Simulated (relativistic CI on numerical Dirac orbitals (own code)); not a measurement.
**Radial parameters of No47+**

Method of calculation: Dirac-Coulomb-Breit CI, KLI orbitals optimised for each configuration, model QED, unscaled Slater integrals (own radial code, finite nucleus).

Slater integrals F^k, G^k are unscaled and averaged over j, outside the closed core [Ar] 3d10; ζ comes from projecting the Hamiltonian with its Breit term on Σ l·s of the shell.

- 4s²4p⁶4d¹⁰4f⁹: F^2(4f,4f) = 392510, F^4(4f,4f) = 256880, F^6(4f,4f) = 188200, ζ(4f) = 54681 cm⁻¹; <r>(4f) = 0.2697, <r^2>(4f) = 0.08286 (bohr units).
- 4s²4p⁶4d⁹4f¹⁰: ζ(4d) = 265630, F^2(4f,4f) = 391980, F^4(4f,4f) = 256510, F^6(4f,4f) = 187920, F^2(4d,4f) = 348150, F^4(4d,4f) = 225910, G^1(4d,4f) = 354870, G^3(4d,4f) = 244940, G^5(4d,4f) = 180010, ζ(4f) = 54352 cm⁻¹; <r>(4d) = 0.2886, <r^2>(4d) = 0.09546, <r>(4f) = 0.27, <r^2>(4f) = 0.08305 (bohr units).
- 4s²4p⁵4d¹⁰4f¹⁰: ζ(4p) = 2.4448e+06, F^2(4f,4f) = 392030, F^4(4f,4f) = 256540, F^6(4f,4f) = 187940, F^2(4p,4f) = 357320, G^2(4p,4f) = 285580, G^4(4p,4f) = 208650, ζ(4f) = 54236 cm⁻¹; <r>(4p) = 0.2817, <r^2>(4p) = 0.0904, <r>(4f) = 0.27, <r^2>(4f) = 0.08304 (bohr units).

Averages of the first 8 configurations, taken without configuration mixing, which lowers the lowest level and can move excited configurations by several eV; other configurations of the list can lie among them:

```tsv
Configuration	Parity	States	Average energy above the lowest level (eV)
4s²4p⁶4d¹⁰4f⁹	odd	2002	65.4
4s²4p⁶4d⁹4f¹⁰	even	10010	510.5
4s²4p⁵4d¹⁰4f¹⁰	odd	6006	1030.3
4s²4p⁶4d¹⁰4f⁷5s²	odd	3432	906.4
4s4p⁶4d¹⁰4f¹⁰	even	2002	1538.9
4p⁶4d¹⁰4f¹¹	odd	364	3016.6
4p⁶4d¹⁰4f¹⁰5s	even	2002	3430.8
4p⁶4d¹⁰4f⁹5s²	odd	2002	3861.3
```

Cost: the run behind this needed 2.8 s (wall time) on one thread (processor not recorded).
